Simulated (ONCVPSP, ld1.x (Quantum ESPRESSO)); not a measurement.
# Hardness and transferability of assorted potentials

Generated with ld1.x 7.5 (TM, RRKJ, ultrasoft, PAW), atompaw 4.2 or ONCVPSP 4.0.1. The cutoff is in Ry: for ld1.x and atompaw files where the sum of valence levels is converged to 10 mRy in a Bessel basis, for ONCV files where the hardest occupied wave has 1 mHa per electron of residual kinetic energy. The error is the largest all-electron minus pseudo excitation energy over each file’s own test configurations (ionisations up to +4, promotions, holes and added fractions of an electron), all of which were solved. The labels leave out finer settings (local radius, basis sizes, second energies), which also bear on the numbers. Spin-polarised tests are not counted. The rows are a selection from randomly drawn settings: files with unsolved tests, undetermined cutoffs or missed reference levels are left out.

A true bound ghost makes a file unfit for plane-wave use even where its test errors are small: the radial tests pick states by their node count and pass the ghost by.

| element | potential | cutoff (Ry) | largest error (meV) | bound ghosts |
| --- | --- | --- | --- | --- |
| S | ONCV, LDA (Perdew-Zunger), scalar-relativistic, rc 1.15/1.65 (sp), local smoothed, core correction no, reference 3s2 3p4, qcut 5.3/4.1, projectors 2/2 | 25 | +316 | none |
| Ir | ONCV, PBE, scalar-relativistic, rc 1.40/1.50/1.75 (spd), local smoothed, core correction no, reference 5s2 5p6 5d7 6s2, qcut 6.9/11.3/9.8, projectors 2/2/2 | 73 | -11 | none |
| Au | TM semilocal, LDA (PZ), scalar-relativistic, rc 2.00/1.70/2.05 (spd), local s, core correction yes, reference 5p6 5d10 6s1 6p0 | 50 | +260 | none |
| Hg | ONCV, PBE, fully relativistic, rc 1.40/1.40/1.65 (spd), local smoothed, core correction yes, reference 5s2 5p6 5d10 6s2, qcut 8.6/11.5/10.2, projectors 2/2/2 | 82 | -3.2 | none |
| Pb | ONCV, LDA (Perdew-Wang 92), scalar-relativistic, rc 1.95/1.30/1.85 (spd), local smoothed, core correction yes, reference 5p6 5d10 6s2 6p2, qcut 3.1/9.7/8, projectors 1/2/2 | 75 | -185 | none |
| Np | ONCV, PBE, scalar-relativistic, rc 2.30/2.20/3.95/1.10 (spdf), local f, core correction yes, reference 5f4 6s2 6p6 6d1 7s1, qcut 5.6/6.1/4.7/8.9, projectors 2/2/3/0 | 394 | -13 | s |

(1) Fill in the row for Pb: ONCV, PBE, scalar-relativistic, rc 1.30/1.70/1.55/1.70 (spdf), local smoothed, core correction yes, reference 5s2 5p6 5d10 6s2, qcut 7.6/6.9/8.6/6.9, projectors 2/2/2/3.

(2) Fill in the row for Np: ONCV, PBE, scalar-relativistic, rc 2.45/2.20/2.75/1.95 (spdf), local smoothed, core correction yes, reference 5f4 6s2 6p6 6d1 7s1, qcut 5.6/7.1/3.7/10, projectors 2/2/2/2.

## Answers

(1) cutoff 52 Ry, largest error -15 meV, bound ghosts: f.

(2) cutoff 71 Ry, largest error -31 meV, bound ghosts: none.

Timing: 8 timed runs behind this needed 2.4 to 7.7 s of wall time each (median 5.9 s), on one thread (processor not recorded).
